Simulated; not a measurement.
Species: the californium ion Cf+. Configuration: [Rn] 5f10 7s1.

Calculated with a radial shooting solver on a logarithmic mesh with Libxc functionals: non-relativistic Kohn-Sham, TPSS, spin-polarised, spherical densities, point nucleus; open shells are filled with parallel spins first (spin-orbit coupling, left out, can overturn this in heavy ions); meta-GGA in the generalised Kohn-Sham scheme; relativity is left out, which matters for an element this heavy.

Energy parts (eV):
part                       energy
total                  -811477.03
kinetic                 811324.00
electron-nucleus      -1925081.36
Hartree                 315410.31
exchange-correlation    -13129.98

Orbitals (lengths in bohr, moments of r in powers of bohr; <r^-3> diverges for s and p1/2; r(max) is where P^2 peaks; r(90%) holds 90 % of the orbital's charge):
orbital	occ.	eigenvalue (eV)	r(max)	r(90%)	<r^-3>
1s up	1	-114606.7	0.01024	0.0274	-
1s down	1	-114606.7	0.01024	0.0274	-
2s up	1	-20132.65	0.05530	0.0985	-
2s down	1	-20132.62	0.05530	0.0985	-
2p up	3	-19516.32	0.04278	0.0874	34270
2p down	3	-19516.30	0.04278	0.0874	34270
3s up	1	-5180.651	0.1489	0.232	-
3s down	1	-5179.937	0.1489	0.232	-
3p up	3	-4875.704	0.1393	0.224	7864
3p down	3	-4875.053	0.1393	0.224	7865
3d up	5	-4307.936	0.1083	0.201	1442
3d down	5	-4307.457	0.1083	0.201	1442
4s up	1	-1352.006	0.3219	0.478	-
4s down	1	-1351.829	0.3219	0.478	-
4p up	3	-1207.859	0.3180	0.481	2095
4p down	3	-1207.642	0.3180	0.480	2095
4d up	5	-938.9699	0.3047	0.483	355.9
4d down	5	-938.6475	0.3047	0.483	355.8
4f up	7	-564.4852	0.2554	0.476	95.00
4f down	7	-563.8989	0.2555	0.476	94.99
5s up	1	-298.6071	0.6517	0.962	-
5s down	1	-296.3702	0.6510	0.960	-
5p up	3	-240.6554	0.6683	1.01	521.1
5p down	3	-238.2770	0.6673	1.00	523.8
5d up	5	-138.2501	0.7081	1.13	75.18
5d down	5	-135.6081	0.7065	1.12	75.63
6s up	1	-44.7035	1.405	2.22	-
6s down	1	-43.0874	1.415	2.24	-
6p up	3	-28.9415	1.540	2.55	75.06
6p down	3	-27.6548	1.553	2.58	71.70
5f up	7	-19.0509	0.8326	1.71	11.10
5f down	3	-16.4285	0.8317	1.75	10.93
7s up	1	-7.9488	3.801	6.07	-

The highest occupied level is 7s up at -7.949 eV. Spin moment in Bohr magnetons: 5. Summed over all electrons, <r^2> = 76.43 bohr^2, which gives a Langevin (diamagnetic) susceptibility term of -60.5 x 10^-6 cm^3/mol. The density falls to 0.001 e/bohr^3 at r = 4.66 bohr. For comparison, the ionisation energy in NIST's Atomic Spectra Database is 12.0 eV (semi-empirical). In exact Kohn-Sham theory the highest level is minus the ionisation energy, but local and semilocal functionals leave it too shallow, through self-interaction and a potential that decays too fast; potentials with the right tail come closer. Virial ratio -V/T = 2.00019. The spin density at the nucleus is 10.59 e/bohr^3 (1s 0.03, 2s -0.21, 3s -1.01, 4s 0.30, 5s -2.65, 6s 3.72, 7s 10.41). The electron density at the nucleus is 6.809e+05 e/bohr^3.

Cost: the calculation behind this needed 0.38 s on one thread (processor not recorded).
